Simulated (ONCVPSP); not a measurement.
## Logarithmic derivatives: curium, ONCV

ONCVPSP 4.0.1 input, shortened (lines: element, Z, core and valence counts, functional; n l f; lmax; l rc ep ncon nbas qcut; lloc lpopt rc5 dvloc0; l nproj debl; icmod fcfact rcfact), PBE, scalar-relativistic:

```
  Cm 96.00   13    5        4      upf
    1    0    2.00
    2    0    2.00
    2    1    6.00
    3    0    2.00
    3    1    6.00
    3    2   10.00
    4    0    2.00
    4    1    6.00
    4    2   10.00
    4    3   14.00
    5    0    2.00
    5    1    6.00
    5    2   10.00
    5    3    7.00
    6    0    2.00
    6    1    6.00
    6    2    1.00
    7    0    1.00
    3
    0    2.45    0.00    4    8    6.30
    1    1.85    0.00    5    9    4.00
    2    3.40    0.00    4    9    4.40
    3    1.45    0.00    4    9   13.20
    4    5    1.20    0.00
    0    2    3.50
    1    1    3.50
    2    2    1.70
    3    2    2.90
    3    4.25    1.75
```

The phase is arctan(r·R′/R) of the radial function R(r), unwrapped; energies in Ha, scanned from -4 to 5 Ha. A pole is an energy at which the radial function vanishes at the test radius. The pseudo phase is shifted by a multiple of π to meet the all-electron one at the reference energy, and phase errors are pseudo minus all-electron; the curves can meet again beyond the range given. Levels narrower than the energy grid can be missing from the lists of poles.

For each channel, where are the poles, and over which energies does the pseudopotential scatter like the atom?

```tsv
channel	radius (bohr)	reference energy (Ha)	poles, all-electron	poles, pseudo	unbroken range about the reference energy with phases within 0.05 rad	phase error 1 Ha above the reference energy (rad)
s	2.49	-0.36	-2.21, 2.16	-2.21, 2.13	below 3.7	-0.001
p	1.88	-1.19	0.31	-2.57, 0.34	-1.9 to 3.1	+0.003
d	3.46	-0.29	-0.06, 1.97	-0.06, 1.97, 3.53	below 2.9	-0.003
f	1.47	-0.49	0.69	0.69	the whole range	+0.000
```

Note: ghosts flagged at negative energy: s at -160.7 eV, p at -70.3 eV; GHOST(+) flagged for d at 97.2 eV. A true bound ghost makes a file unfit for plane-wave use.

Phases in the s channel:

```json
{"E (Ha)": "-3.98", "all-electron": "1.365", "pseudo": "1.365"}
{"E (Ha)": "-3.74", "all-electron": "1.352", "pseudo": "1.352"}
{"E (Ha)": "-3.50", "all-electron": "1.335", "pseudo": "1.335"}
{"E (Ha)": "-3.26", "all-electron": "1.312", "pseudo": "1.312"}
{"E (Ha)": "-3.02", "all-electron": "1.276", "pseudo": "1.276"}
{"E (Ha)": "-2.78", "all-electron": "1.206", "pseudo": "1.206"}
{"E (Ha)": "-2.54", "all-electron": "0.937", "pseudo": "0.937"}
{"E (Ha)": "-2.30", "all-electron": "-1.372", "pseudo": "-1.372"}
{"E (Ha)": "-2.06", "all-electron": "-1.691", "pseudo": "-1.691"}
{"E (Ha)": "-1.82", "all-electron": "-1.780", "pseudo": "-1.780"}
{"E (Ha)": "-1.58", "all-electron": "-1.843", "pseudo": "-1.843"}
{"E (Ha)": "-1.34", "all-electron": "-1.908", "pseudo": "-1.908"}
{"E (Ha)": "-1.10", "all-electron": "-1.991", "pseudo": "-1.991"}
{"E (Ha)": "-0.86", "all-electron": "-2.115", "pseudo": "-2.115"}
{"E (Ha)": "-0.62", "all-electron": "-2.327", "pseudo": "-2.327"}
{"E (Ha)": "-0.38", "all-electron": "-2.735", "pseudo": "-2.735"}
{"E (Ha)": "-0.14", "all-electron": "-3.398", "pseudo": "-3.398"}
{"E (Ha)": "0.10", "all-electron": "-3.950", "pseudo": "-3.950"}
{"E (Ha)": "0.34", "all-electron": "-4.242", "pseudo": "-4.242"}
{"E (Ha)": "0.58", "all-electron": "-4.399", "pseudo": "-4.399"}
{"E (Ha)": "0.82", "all-electron": "-4.494", "pseudo": "-4.494"}
{"E (Ha)": "1.06", "all-electron": "-4.558", "pseudo": "-4.559"}
{"E (Ha)": "1.30", "all-electron": "-4.605", "pseudo": "-4.606"}
{"E (Ha)": "1.54", "all-electron": "-4.641", "pseudo": "-4.643"}
{"E (Ha)": "1.78", "all-electron": "-4.671", "pseudo": "-4.673"}
{"E (Ha)": "2.02", "all-electron": "-4.698", "pseudo": "-4.700"}
{"E (Ha)": "2.26", "all-electron": "-4.722", "pseudo": "-4.725"}
{"E (Ha)": "2.50", "all-electron": "-4.745", "pseudo": "-4.750"}
{"E (Ha)": "2.74", "all-electron": "-4.768", "pseudo": "-4.775"}
{"E (Ha)": "2.98", "all-electron": "-4.793", "pseudo": "-4.803"}
{"E (Ha)": "3.22", "all-electron": "-4.820", "pseudo": "-4.836"}
{"E (Ha)": "3.46", "all-electron": "-4.854", "pseudo": "-4.879"}
{"E (Ha)": "3.70", "all-electron": "-4.897", "pseudo": "-4.942"}
{"E (Ha)": "3.94", "all-electron": "-4.957", "pseudo": "-5.049"}
{"E (Ha)": "4.18", "all-electron": "-5.054", "pseudo": "-5.282"}
{"E (Ha)": "4.42", "all-electron": "-5.238", "pseudo": "-5.984"}
{"E (Ha)": "4.66", "all-electron": "-5.677", "pseudo": "-7.052"}
{"E (Ha)": "4.90", "all-electron": "-6.591", "pseudo": "-7.449"}
```

Timing: the ONCVPSP run behind this needed 7.9 s on one thread (processor not recorded).
